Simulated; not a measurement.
# Nudged elastic band run: H7NSeSi2

Input:

```yaml
crystal:
  periodic: [false, false, false]
  atoms:
    - { symbol: "N", position_ang: [-0.532777, 2.03313, -0.197095] }
    - { symbol: Si, position_ang: [-0.580081, 0.590454, -1.170134] }
    - { symbol: Se, position_ang: [1.234045, -0.876758, -1.100804] }
    - { symbol: Si, position_ang: [0.77026, -1.683988, 1.000069] }
    - { symbol: H, position_ang: [-0.655769, 1.93838, 0.815006] }
    - { symbol: H, position_ang: [0.209544, 2.71212, -0.388887] }
    - { symbol: H, position_ang: [-1.807625, -0.16813, -0.750086] }
    - { symbol: H, position_ang: [-0.617874, 1.003138, -2.612192] }
    - { symbol: H, position_ang: [1.97788, -2.451027, 1.458474] }
    - { symbol: H, position_ang: [-0.430767, -2.592052, 0.994516] }
    - { symbol: H, position_ang: [0.498764, -0.562367, 1.971633] }
basis:
  gaussian: { orbitals: def2-SVP }
hamiltonian:
  xc: pbe
neb:
  order_check: false
  images: 7
  f_tol: 0.05
  max_iterations: 60
  initial_path: idpp
  final_atoms:
    - { symbol: "N", position_ang: [-0.46572043, 2.3564804, -0.97603284] }
    - { symbol: Si, position_ang: [-0.74900762, 0.81312589, -0.22979979] }
    - { symbol: Se, position_ang: [0.87880134, 0.16421887, 1.31322943] }
    - { symbol: Si, position_ang: [0.87381319, -2.06232639, 0.74479268] }
    - { symbol: H, position_ang: [-0.69488804, 3.19469792, -0.4345039] }
    - { symbol: H, position_ang: [0.40522049, 2.50227871, -1.49509957] }
    - { symbol: H, position_ang: [-2.07495003, 0.92635062, 0.46534498] }
    - { symbol: H, position_ang: [-0.78192842, -0.26079092, -1.28289491] }
    - { symbol: H, position_ang: [1.87121347, -2.72397252, 1.65298823] }
    - { symbol: H, position_ang: [1.2796842, -2.27235984, -0.68928377] }
    - { symbol: H, position_ang: [-0.47663815, -2.69480273, 0.95175946] }
```

Run as:

```bash
$ dft run input.yaml --threads 2 --pin off --max-ram 3072MiB --backend cpu --events-out ev --progress --plain --runs-dir out
```

Output, in part (warnings, iteration lines, the closing report on the highest movable image, with atoms numbered from 0):

```
NEB end point (image 0): max|allowed force component| = 3.003e-2 eV/Å (the criterion of neb.relax_end_points is 1.000e-2)
NEB end point (image 8): max|allowed force component| = 7.898e-3 eV/Å (the criterion of neb.relax_end_points is 1.000e-2)
NEB iter   1: max|band force component| = 1.152e0 eV/Å  barrier→ = 0.5284 eV  barrier← = 0.4879 eV  Δτ_max = 0.2000 Å  (252 SCF iters)
NEB iter   2: max|band force component| = 3.185e-1 eV/Å  barrier→ = 0.1762 eV  barrier← = 0.1357 eV  CI = image 4  Δτ_max = 0.1984 Å  (194 SCF iters)
NEB iter   3: max|band force component| = 1.522e-1 eV/Å  barrier→ = 0.0921 eV  barrier← = 0.0516 eV  CI = image 4  Δτ_max = 0.1979 Å  (198 SCF iters)
NEB iter   4: max|band force component| = 2.209e-1 eV/Å  barrier→ = 0.0634 eV  barrier← = 0.0229 eV  CI = image 4  Δτ_max = 0.0999 Å  (195 SCF iters)
NEB iter   5: max|band force component| = 2.245e-1 eV/Å  barrier→ = 0.0543 eV  barrier← = 0.0138 eV  CI = image 4  Δτ_max = 0.0994 Å  (199 SCF iters)
NEB iter   6: max|band force component| = 1.500e-1 eV/Å  barrier→ = 0.0467 eV  barrier← = 0.0062 eV  CI = image 5  Δτ_max = 0.0532 Å  (199 SCF iters)
NEB iter   7: max|band force component| = 1.262e-1 eV/Å  barrier→ = 0.0458 eV  barrier← = 0.0052 eV  CI = image 6  Δτ_max = 0.0414 Å  (202 SCF iters)
NEB iter   8: max|band force component| = 6.628e-2 eV/Å  barrier→ = 0.0456 eV  barrier← = 0.0051 eV  CI = image 6  Δτ_max = 0.0213 Å  (189 SCF iters)
NEB iter   9: max|band force component| = 4.295e-2 eV/Å  barrier→ = 0.0456 eV  barrier← = 0.0051 eV  CI = image 6  Δτ_max = 0.0000 Å  (384 SCF iters)
Total energy: -82676.46208571 eV, -3038.3039415310 hartree
Atom 0 at    -0.419185     2.468689    -0.939102 Å, force    -0.008507     0.009267    -0.001098 eV/Å
Atom 1 at    -0.545170     0.835681    -0.363218 Å, force     0.001742    -0.002931     0.004730 eV/Å
Atom 2 at     1.496663    -0.053474     0.338257 Å, force    -0.003479     0.001522    -0.002349 eV/Å
Atom 3 at     0.679368    -2.139133     0.846190 Å, force     0.002968    -0.006543     0.002655 eV/Å
Atom 4 at    -0.221607     3.212223    -0.263782 Å, force     0.000564    -0.000746     0.002900 eV/Å
Atom 5 at     0.085642     2.643629    -1.812199 Å, force     0.005597    -0.001345    -0.005581 eV/Å
Atom 6 at    -1.495988     0.829012     0.800728 Å, force     0.002023    -0.000473    -0.000864 eV/Å
Atom 7 at    -1.070475    -0.018156    -1.483109 Å, force     0.000350    -0.000839     0.000334 eV/Å
Atom 8 at     1.853803    -2.950716     1.313675 Å, force    -0.000954    -0.000752    -0.000006 eV/Å
Atom 9 at     0.058223    -2.800903    -0.355553 Å, force     0.000738     0.001679    -0.000638 eV/Å
Atom 10 at    -0.355673    -2.083952     1.938614 Å, force    -0.001043     0.001162    -0.000083 eV/Å
Dipole moment:    -0.050963     0.274016    -0.111792 e Å
```

The forces met the threshold. The top lies less than 8 meV above the higher end, about what the thresholds resolve: that end is a shoulder or a very shallow well. A vibrational analysis at the climbing image gives no mode beyond 40i cm⁻¹: the surface is too flat there to confirm a saddle point.

Final band (atoms are numbered from 1 in the order of the input):

```
image  path coordinate (Å)  energy (eV)  dihedral H7–Si2–Se3–Si4 (°)
    0                 0.00        0.000                          -49
    1                 0.82        0.009                          -32
    2                 1.64        0.025                          -15
    3                 2.46        0.037                            4
    4                 3.28        0.042                           23
    5                 4.10        0.044                           43
    6                 4.92        0.046                           63
    7                 5.70        0.044                           81
    8                 6.49        0.041                           99
```

The run took 2.6 min on 2 threads of Arm Neoverse V1 (shared host), peak memory 0.17 GiB.
